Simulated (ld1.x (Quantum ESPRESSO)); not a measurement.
# nobelium (No): TM pseudisation with LDA (PZ), fully relativistic reference atom.

The input file (ld1.x (Quantum ESPRESSO) 7.5):

```
&input
   title='No', zed=102., rel=2, dft='PZ', iswitch=3,
   config='[Rn] 5f14 6d0 7s2 7p0', rel_dist='average',
   nld=7, rlderiv=3.80, eminld=-4.0, emaxld=5.0, deld=0.02
 /
 &inputp
   pseudotype=2, tm=.true., lloc=-1, rcloc=2.40,
   nlcc=.false.,
   file_pseudopw='No.UPF', file_wfcaegen='ae.wfc', file_wfcncgen='nc.wfc', file_beta='beta', file_chi='chi'
 /
4
7S  1  0   2.00   0.00  2.60  2.60  0.0
6P  2  1   6.00   0.00  2.50  2.50  0.0
6D  3  2   0.00   0.00  3.50  3.50  0.0
5F  4  3  14.00   0.00  0.95  0.95  0.0
 &test
   configts(1)='5f14 6p6 6d0 7s2 7p0'
 /
```

Command:

```bash
ld1.x < No.in > No.out
```

The program printed (shortened: banner, matrices, multipoles, cross overlaps and the repeated all-electron block are left out):

```
Program LD1 v.7.5
 classical turning point too close to mesh           7           0          -1
 classical turning point too close to mesh           7           1           1
 classical turning point too close to mesh           7           1          -2
 state nlj           5           3   2.5000000000000000       not converged
 state nlj           5           3   3.5000000000000000       not converged
 state nlj           6           2   1.5000000000000000       not converged
 state nlj           6           2   2.5000000000000000       not converged
 state nlj           6           1   1.5000000000000000       not converged
 state nlj           5           3   2.5000000000000000       not converged
 state nlj           5           3   3.5000000000000000       not converged
 state nlj           6           2   1.5000000000000000       not converged
 state nlj           6           2   2.5000000000000000       not converged
 state nlj           7           0  0.50000000000000000       not converged
 state nlj           7           1  0.50000000000000000       not converged
 state nlj           7           1   1.5000000000000000       not converged
 classical turning point too close to mesh           7           1          -2
     --------------------------- All-electron run ----------------------------

     No
     dirac relativistic calculation

     atomic number is102.00
     dft =PZ   lsd =0 sic =0 latt =0  beta=0.20 tr2=1.0E-14
     Exchange-correlation= PZ
                           (   1   1   0   0   0   0   0)
     mesh =1299 r(mesh) =  99.48702 a.u. xmin = -7.00 dx = 0.01250
     1 Ry =  13.60569312 eV, c = 137.03599908

     n l j   nl                  e(Ry)          e(Ha)          e(eV)
     Spin orbit split results
     1 0 0.5 1S 1( 2.00)    -11016.7851     -5508.3926   -149890.9977
     2 0 0.5 2S 1( 2.00)     -2142.9948     -1071.4974    -29156.9296
     2 1 0.5 2P 1( 2.00)     -2071.9175     -1035.9587    -28189.8731
     2 1 1.5 2P 1( 4.00)     -1594.6902      -797.3451    -21696.8654
     3 0 0.5 3S 1( 2.00)      -557.6591      -278.8295     -7587.3380
     3 1 0.5 3P 1( 2.00)      -525.6019      -262.8009     -7151.1778
     3 1 1.5 3P 1( 4.00)      -412.6839      -206.3420     -5614.8510
     4 0 0.5 4S 1( 2.00)      -149.9115       -74.9558     -2039.6499
     4 1 0.5 4P 1( 2.00)      -135.1058       -67.5529     -1838.2074
     4 1 1.5 4P 1( 4.00)      -104.1603       -52.0801     -1417.1728
     3 2 1.5 3D 1( 4.00)      -364.5295      -182.2647     -4959.6761
     3 2 2.5 3D 1( 6.00)      -343.2239      -171.6120     -4669.7994
     5 0 0.5 5S 1( 2.00)       -34.6437       -17.3218      -471.3513
     5 1 0.5 5P 1( 2.00)       -28.4758       -14.2379      -387.4330
     5 1 1.5 5P 1( 4.00)       -20.2732       -10.1366      -275.8307
     4 2 1.5 4D 1( 4.00)       -81.4645       -40.7322     -1108.3809
     4 2 2.5 4D 1( 6.00)       -76.0513       -38.0256     -1034.7305
     6 0 0.5 6S 1( 2.00)        -4.6956        -2.3478       -63.8875
     5 2 1.5 5D 1( 4.00)       -11.4328        -5.7164      -155.5515
     5 2 2.5 5D 1( 6.00)       -10.2338        -5.1169      -139.2385
     4 3 2.5 4F 1( 6.00)       -46.1113       -23.0556      -627.3758
     4 3 3.5 4F 1( 8.00)       -44.5893       -22.2947      -606.6686
     6 1 0.5 6P 1( 2.00)        -2.8622        -1.4311       -38.9416
     6 1 1.5 6P 1( 4.00)        -1.6428        -0.8214       -22.3516
     5 3 2.5 5F 1( 6.00)        -0.5215        -0.2608        -7.0957
     5 3 3.5 5F 1( 8.00)        -0.3498        -0.1749        -4.7599
     6 2 1.5 6D 1( 0.00)        -0.0509        -0.0254        -0.6924
     6 2 2.5 6D 1( 0.00)        -0.0235        -0.0117        -0.3197
     7 0 0.5 7S 1( 2.00)        -0.3212        -0.1606        -4.3706
     7 1 0.5 7P 1( 0.00)        -0.1015        -0.0508        -1.3812
     7 1 1.5 7P 1( 0.00)        -0.0520        -0.0260        -0.7071
     Averaged results
     1 0     1S 1( 2.00)    -11016.7851     -5508.3926   -149890.9977
     2 0     2S 1( 2.00)     -2142.9948     -1071.4974    -29156.9296
     2 1     2P 1( 6.00)     -1753.7659      -876.8830    -23861.2013
     3 0     3S 1( 2.00)      -557.6591      -278.8295     -7587.3380
     3 1     3P 1( 6.00)      -450.3232      -225.1616     -6126.9599
     4 0     4S 1( 2.00)      -149.9115       -74.9558     -2039.6499
     4 1     4P 1( 6.00)      -114.4754       -57.2377     -1557.5177
     3 2     3D 1(10.00)      -351.7461      -175.8731     -4785.7501
     5 0     5S 1( 2.00)       -34.6437       -17.3218      -471.3513
     5 1     5P 1( 6.00)       -23.0074       -11.5037      -313.0315
     4 2     4D 1(10.00)       -78.2166       -39.1083     -1064.1907
     6 0     6S 1( 2.00)        -4.6956        -2.3478       -63.8875
     5 2     5D 1(10.00)       -10.7134        -5.3567      -145.7637
     4 3     4F 1(14.00)       -45.2416       -22.6208      -615.5431
     6 1     6P 1( 6.00)        -2.0493        -1.0246       -27.8816
     5 3     5F 1(14.00)        -0.4234        -0.2117        -5.7609
     6 2     6D 1( 0.00)        -0.0345        -0.0172        -0.4687
     7 0     7S 1( 2.00)        -0.3212        -0.1606        -4.3706
     7 1     7P 1( 0.00)        -0.0685        -0.0342        -0.9318

     final scf error:  4.3E-15 reached in  37 iterations

     Etot =  -73588.310320 Ry,  -36794.155160 Ha,-1001219.967648 eV

     Ekin =   96982.408710 Ry,   48491.204355 Ha, 1319512.891240 eV
     Encl = -196476.840642 Ry,  -98238.420321 Ha,-2673203.599548 eV
     Eh   =   27038.416182 Ry,   13519.208091 Ha,  367876.393109 eV
     Exc  =   -1132.294570 Ry,    -566.147285 Ha,  -15405.652449 eV

     normalization and overlap integrals

     s(1S/1S) =  1.000000  <r> =   0.0116  <r2> =    0.0002  r(max) =   0.0066
     s(2S/2S) =  1.000000  <r> =   0.0477  <r2> =    0.0028  r(max) =   0.0408
     s(2P/2P) =  1.000000  <r> =   0.0380  <r2> =    0.0019  r(max) =   0.0291
     s(2P/2P) =  1.000000  <r> =   0.0497  <r2> =    0.0030  r(max) =   0.0388
     s(3S/3S) =  1.000000  <r> =   0.1252  <r2> =    0.0181  r(max) =   0.1165
     s(3P/3P) =  1.000000  <r> =   0.1169  <r2> =    0.0161  r(max) =   0.1081
     s(3P/3P) =  1.000000  <r> =   0.1378  <r2> =    0.0221  r(max) =   0.1271
     s(4S/4S) =  1.000000  <r> =   0.2697  <r2> =    0.0823  r(max) =   0.2592
     s(4P/4P) =  1.000000  <r> =   0.2666  <r2> =    0.0811  r(max) =   0.2528
     s(4P/4P) =  1.000000  <r> =   0.3063  <r2> =    0.1066  r(max) =   0.2938
     s(3D/3D) =  1.000000  <r> =   0.1180  <r2> =    0.0164  r(max) =   0.0978
     s(3D/3D) =  1.000000  <r> =   0.1240  <r2> =    0.0179  r(max) =   0.1028
     s(5S/5S) =  1.000000  <r> =   0.5450  <r2> =    0.3325  r(max) =   0.5221
     s(5P/5P) =  1.000000  <r> =   0.5605  <r2> =    0.3532  r(max) =   0.5353
     s(5P/5P) =  1.000000  <r> =   0.6438  <r2> =    0.4657  r(max) =   0.6065
     s(4D/4D) =  1.000000  <r> =   0.2993  <r2> =    0.1032  r(max) =   0.2794
     s(4D/4D) =  1.000000  <r> =   0.3105  <r2> =    0.1108  r(max) =   0.2901
     s(6S/6S) =  1.000000  <r> =   1.2065  <r2> =    1.6300  r(max) =   1.0915
     s(5D/5D) =  1.000000  <r> =   0.7006  <r2> =    0.5579  r(max) =   0.6457
     s(5D/5D) =  1.000000  <r> =   0.7289  <r2> =    0.6041  r(max) =   0.6620
     s(4F/4F) =  1.000000  <r> =   0.2922  <r2> =    0.0991  r(max) =   0.2405
     s(4F/4F) =  1.000000  <r> =   0.2975  <r2> =    0.1026  r(max) =   0.2435
     s(6P/6P) =  1.000000  <r> =   1.3478  <r2> =    2.0518  r(max) =   1.1913
     s(6P/6P) =  1.000000  <r> =   1.6574  <r2> =    3.1213  r(max) =   1.4191
     s(5F/5F) =  1.000000  <r> =   1.0404  <r2> =    1.3518  r(max) =   0.7788
     s(5F/5F) =  1.000000  <r> =   1.0900  <r2> =    1.5092  r(max) =   0.7985
     s(6D/6D) =  1.000000  <r> =   3.8297  <r2> =   19.2107  r(max) =   2.2819
     s(6D/6D) =  1.000000  <r> =   4.5783  <r2> =   28.0143  r(max) =   2.6183
     s(7S/7S) =  1.000000  <r> =   3.7057  <r2> =   15.6794  r(max) =   3.0803
     s(7P/7P) =  1.000000  <r> =   5.1821  <r2> =   31.2421  r(max) =   4.1580
     s(7P/7P) =  1.000000  <r> =   6.5227  <r2> =   49.6710  r(max) =   5.2071

     ------------------------ End of All-electron run ------------------------

     --------------------- Generating NC pseudopotential ---------------------

      Generating local potential from pseudized AE potential:
      Matching radius rcloc =   2.4000

      Local pseudo, rcloc= 2.399 Estimated cut-off energy=     4.35 Ry

     Fully relativistic calculation: |psi|^2

     Wfc 7S LC norm =  0.99996062 SC norm =  0.00003816 missing  0.00000122

     Wfc 6P LC norm =  0.99965217 SC norm =  0.00034783 missing  0.00000000

     Wfc 6P LC norm =  0.99977402 SC norm =  0.00022594 missing  0.00000004

     Wfc 6D LC norm =  0.99995456 SC norm =  0.00004536 missing  0.00000009

     Wfc 6D LC norm =  0.99996813 SC norm =  0.00002931 missing  0.00000255

     Wfc 5F LC norm =  0.99941711 SC norm =  0.00058289 missing  0.00000000

     Wfc 5F LC norm =  0.99945416 SC norm =  0.00054579 missing  0.00000004

      Wfc   7S  rcut= 2.586  Using Troullier-Martins method

      Wfc   6P  rcut= 2.522  Using Troullier-Martins method

      Wfc   6P  rcut= 2.522  Using Troullier-Martins method

      Wfc   6D  rcut= 3.490  Using Troullier-Martins method

      Wfc   6D  rcut= 3.490  Using Troullier-Martins method

      Wfc   5F  rcut= 0.951  Using Troullier-Martins method

      Wfc   5F  rcut= 0.951  Using Troullier-Martins method

     ------------------- End of pseudopotential generation -------------------

 classical turning point too close to mesh           7           0          -1
 classical turning point too close to mesh           7           1           1
 classical turning point too close to mesh           7           1          -2
 state nlj           5           3   2.5000000000000000       not converged
 state nlj           5           3   3.5000000000000000       not converged
 state nlj           6           2   1.5000000000000000       not converged
 state nlj           6           2   2.5000000000000000       not converged
 state nlj           6           1   1.5000000000000000       not converged
 state nlj           5           3   2.5000000000000000       not converged
 state nlj           5           3   3.5000000000000000       not converged
 state nlj           6           2   1.5000000000000000       not converged
 state nlj           6           2   2.5000000000000000       not converged
 state nlj           7           0  0.50000000000000000       not converged
 state nlj           7           1  0.50000000000000000       not converged
 state nlj           7           1   1.5000000000000000       not converged
 classical turning point too close to mesh           7           1          -2
     Computing logarithmic derivative in   3.78595
     Computing logarithmic derivative in   3.78595
     Computing the partial wave expansion
     R is outside the sphere for l=    0 j= 0.50
     R is outside the sphere for l=    1 j= 0.50
     R is outside the sphere for l=    1 j= 1.50
     R is outside the sphere for l=    2 j= 1.50
     R is outside the sphere for l=    2 j= 2.50
     R is outside the sphere for l=    3 j= 2.50
     R is outside the sphere for l=    3 j= 3.50

     ---------------------- Testing the pseudopotential ----------------------

     No
     dirac relativistic calculation

     atomic number is102.00   valence charge is 22.00
     dft =PZ   lsd =0 sic =0 latt =0  beta=0.20 tr2=1.0E-14
     mesh =1299 r(mesh) =  99.48702 xmin = -7.00 dx = 0.01250

     n l  j  nl             e AE (Ry)       e PS (Ry)    De AE-PS (Ry)
     4 3 2.5 5F   1( 6.00)       -0.52152       -0.52088       -0.00064
     4 3 3.5 5F   1( 8.00)       -0.34984       -0.34989        0.00005
     2 1 0.5 6P   1( 2.00)       -2.86216       -2.86216       -0.00000
     2 1 1.5 6P   1( 4.00)       -1.64281       -1.64281        0.00000
     3 2 1.5 6D   1( 0.00)       -0.05089       -0.05089       -0.00000
     3 2 2.5 6D   1( 0.00)       -0.02349       -0.02349        0.00000
     1 0 0.5 7S   1( 2.00)       -0.32123       -0.32123        0.00000
     3 1 0.5 7P   1( 0.00)       -0.10151       -0.10332        0.00181
     3 1 1.5 7P   1( 0.00)       -0.05197       -0.06445        0.01248  !

     eps = 4.0E-15  iter = 15

     Etot =  -73588.310320 Ry,  -36794.155160 Ha,-1001219.967648 eV
     Etotps =  -336.067415 Ry,    -168.033708 Ha,   -4572.430118 eV

     Ekin =     303.288651 Ry,     151.644325 Ha,    4126.452307 eV
     Encl =    -716.568689 Ry,    -358.284345 Ha,   -9749.413686 eV
     Ehrt =     327.189752 Ry,     163.594876 Ha,    4451.643361 eV
     Ecxc =     -31.784073 Ry,     -15.892036 Ha,    -432.444339 eV
     Epseu=    -218.193056 Ry,    -109.096528 Ha,   -2968.667761 eV

     ---------------------- End of pseudopotential test ----------------------
```

Note: ghost state, extra bound levels that the all-electron valence spectrum of the same l lacks: s at -21.3 eV. A true bound ghost makes a file unfit for plane-wave use.

Generation and configuration tests took about 7.6 s on one core of a shared server CPU.
